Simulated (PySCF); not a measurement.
Rows and methods have been separated. Pair them.

C₄H₁₁GaO.
SMILES with atom numbers: `[CH3:1][C:2]([CH3:3])([CH3:4])[O:5][GaH2:6]` (hydrogens: H7, H8, H9 on C1; H10, H11, H12 on C3; H13, H14, H15 on C4; H16, H17 on Ga6)

Geometry (PBE0-D3(BJ)/def2-SVP, Å), atoms numbered from 1 in this order:
```
atom  x, y, z in Å
C1    -1.0146    0.3879   -1.1696
C2    -0.3166    0.0659    0.1506
C3    -1.2655    0.3087    1.3232
C4     0.1584   -1.3841    0.1535
O5     0.7534    0.9794    0.2861
Ga6    2.5153    0.8025    0.4874
H7    -1.9014   -0.2462   -1.3224
H8    -0.3244    0.2299   -2.0124
H9    -1.3286    1.4418   -1.1789
H10   -2.1599   -0.3296    1.2569
H11   -0.7556    0.0948    2.2752
H12   -1.5833    1.3614    1.3358
H13   -0.6925   -2.0737    0.0474
H14    0.8535   -1.5753   -0.6795
H15    0.6762   -1.6298    1.0942
H16    3.2093    2.1952    0.5842
H17    3.1677   -0.6178    0.5511
```

The closed-shell ground state was solved 4 times with PySCF (density fitting, gas phase), always with PBE0, in these basis sets: 6-31G, STO-3G, aug-cc-pVDZ and def2-SVP. Relativistic effects, spin–orbit coupling among them, are left out although an element past zinc is present.

| row | total energy (Eh) | HOMO (eV) | LUMO (eV) | dipole (D) |
| --- | --- | --- | --- | --- |
| P | -2158.1892 | -7.67 | -1.05 | 1.08 |
| Q | -2133.1298 | -1.81 | 1.29 | 2.04 |
| R | -2158.2015 | -7.47 | -1.05 | 1.32 |
| S | -2158.5982 | -7.72 | -1.21 | 1.03 |

Question: Which basis belongs to which row?

Answer: P = def2-SVP, Q = STO-3G, R = 6-31G, S = aug-cc-pVDZ. From the lowest total energy up: aug-cc-pVDZ (250 functions) 0 eV; 6-31G (94 functions) +10.79 eV; def2-SVP (157 functions) +11.13 eV; STO-3G (54 functions) +693.03 eV.

One conformer stands for the species.

Wall times with 17 atoms in the input: PBE0/STO-3G NMR shielding, 6.1 s; PBE0/6-31G NMR shielding, 9.4 s; PBE0/def2-SVP NMR shielding, 18 s; PBE0/aug-cc-pVDZ NMR shielding, 44 s. They ran on one thread (processor not recorded). This isn't a like-for-like benchmark.
